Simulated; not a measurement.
Problem. Numerical settings for neutral protactinium, [Rn] 5f2 6d1 7s2. Calculated with a radial shooting solver on a logarithmic mesh with Libxc functionals: Dirac Kohn-Sham, BLYP, spin-unpolarised, spherical densities, finite nucleus; open shells fill j = l - 1/2 first; Fermi nuclear charge, rms radius 5.6995 fm. The defaults (mesh step 0.008 in ln r, mesh end at 40 bohr or more with all orbitals vanishing there, Anderson mixing 0.5 over 9 steps, residual threshold near 1e-9 with the energy settled to 1e-9 hartree or 1e-11 of itself, here a cap of 52 iterations) give E = -27287.703 hartree and 5f5/2 at -2.156 eV in 14 iterations. Run on one thread of a shared host, so times are rough (Intel(R) Xeon(R) 6975P-C): 0.17 s of CPU time, 0.17 s wall, 14 iterations on 2440 mesh points. One setting is changed at a time: mesh step in ln r 0.03; mesh step in ln r 0.05; mesh step in ln r 0.2; mesh end (bohr) 400; mesh end (bohr) 20; residual threshold 1e-16; residual threshold 1e-05; mixing 1.5; linear mixing, mixing 1; linear mixing, mixing 0.5; mixing history 3; iteration cap 3. Which runs fail to converge, and which converge to a wrong energy?

Solution. Not converged within the cap: mesh step in ln r 0.2; residual threshold 1e-16; linear mixing, mixing 1; iteration cap 3. No run marked as converged misses the energy by more than 1 mhartree.
